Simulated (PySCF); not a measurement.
Cost against size for one kind of job: TDDFT PBE0/def2-SVPD, vertical, gas phase, core orbitals frozen in the response in PySCF 2.14.0, density-fitted response routines; work: 6 singlets by full TDDFT, 2 Tamm–Dancoff triplets, polarisability. Hardware: one thread of an Arm Neoverse V1, no GPU, on a shared host. The host was shared with other jobs, so the times are rough. Peak memory is the resident size of the whole Python process, interpreter and libraries included.

```csv
species (SMILES),atoms,electrons,basis functions,SCF cycles,wall time,peak memory
BC1CC1,11,30,136,12,7.1 s,0.56 GiB
CO[C@@]1(F)CC[S@@]1=O,15,72,232,15,40 s,0.95 GiB
CS/C=C(/CF)C(F)F,16,80,252,14,47 s,1.0 GiB
FC(F)(F)[C@H]1CCCS1,16,80,252,14,52 s,1.0 GiB
C[C@@H]1[C@H]2[C@H]3C[C@]1(C#N)[C@H]32,18,64,252,14,60 s,1.1 GiB
C[C@@H]1S[C@@H]1CC(F)(F)F,16,80,252,14,55 s,0.95 GiB
C/N=C/c1ccccc1,18,64,252,14,?,?
```

Q: Estimate the withheld figures.

A: `C/N=C/c1ccccc1`: 64 s, 1.0 GiB.

Q: With all rows, how does the wall time grow with the number of basis functions N?

A: A straight line through log(time) against log(N) has slope 3.3 between N = 136 and 252, and the rows scatter about it by a factor of about 1.1 (standard error of the fit). This is a fit to these rows, whose iteration counts differ, not the method's formal scaling.
